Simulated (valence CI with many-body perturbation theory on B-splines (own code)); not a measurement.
Results of a calculation; reference values are marked as such.
# Sensitivity of CI+MBPT for Cn106+

Level of theory: relativistic CI+MBPT: four valence electrons over a frozen Dirac-Fock core [He], radial functions for each j: 6 s, 6 p, 5 d, 3 f, 1 g, with the one-electron correlation potential Σ1, the two-electron term Σ2, the three-electron term Σ3, Breit, model QED; selected CI, second order for the rest, scaled by the run's own slope (own B-spline code, finite nucleus).

The last digits are not significant, and no measured levels were compared; by estimate large intervals hold to a few tenths of a per cent, small ones and those within an open d or f shell to about a per cent. The start configuration was taken from a lighter ion of the sequence.

The reference run has the lowest level (2s^2 2p1/2^2) J=0 and an ionisation energy of 52471.9 eV. Its largest variational space holds 7255 state functions.

Levels are named by their leading jj configuration (3d3/2^4 stands for four electrons in 3d with j = 3/2), which in mixed levels can hold well under half, so a name can repeat and another be missing. Letters in brackets count levels of one name in rising energy.

Changed runs:
A. Davidson tolerance 2e-05 → 0.0003; natural orbitals for correlation on → off
B. size limit of the variational space 10000 → 3000; shift of the energy in Σ1 (hartree) 0 → -100.833
C. selection threshold (hartree) 2e-08 → 1e-06
D. scale of Σ2 1 → 3 (bad on purpose)

Excitation energies of the reference run in × 10³ cm⁻¹, and shifts in cm⁻¹:

| Level | Reference | A | B | C | D |
| --- | --- | --- | --- | --- | --- |
| (2s^2 2p1/2 2p3/2) J=1 | 90509 | -28678 | -79 | -0.6 | +2593 |
| (2s^2 2p1/2 2p3/2) J=2 | 90579 | -28554 | -81 | -0.2 | +3166 |
| (2s 2p1/2^2 2p3/2) J=2 | 94882 | -23775 | -26 | -0.4 | -10004 |
| (2s 2p1/2^2 2p3/2) J=1 | 96226 | -19167 | -35 | 0 | -13478 |
| (2s^2 2p3/2^2) J=2 | 182160 | -44326 | -158 | -0.4 | +2739 |
| (2s^2 2p3/2^2) J=0 | 183136 | -41346 | -154 | -0.1 | +3577 |
| (2s 2p1/2 2p3/2^2) J=2 [a] | 185278 | -45840 | -106 | -0.5 | -2842 |
| (2s 2p1/2 2p3/2^2) J=3 | 185562 | -46018 | -105 | -0.7 | -4237 |
| (2s 2p1/2 2p3/2^2) J=0 | 186860 | -38522 | -102 | -0.4 | -2362 |
| (2s 2p1/2 2p3/2^2) J=2 [b] | 187121 | -40160 | -110 | -0.4 | -7658 |
| (2s 2p1/2 2p3/2^2) J=1 [a] | 187153 | -41439 | -111 | -0.3 | -9038 |
| (2s 2p1/2 2p3/2^2) J=1 [b] | 187182 | -40251 | -112 | -0.5 | -5826 |
| Ionisation energy (eV) | 52471.9 | -5.6 | -0.013 | 0 | +0.6 |

Time and hardware: 5 timed runs behind this took 2.8 to 4.8 s of wall time each (median 4.2 s), on one thread of Arm Neoverse V2. The hosts were shared, so the times are rough.
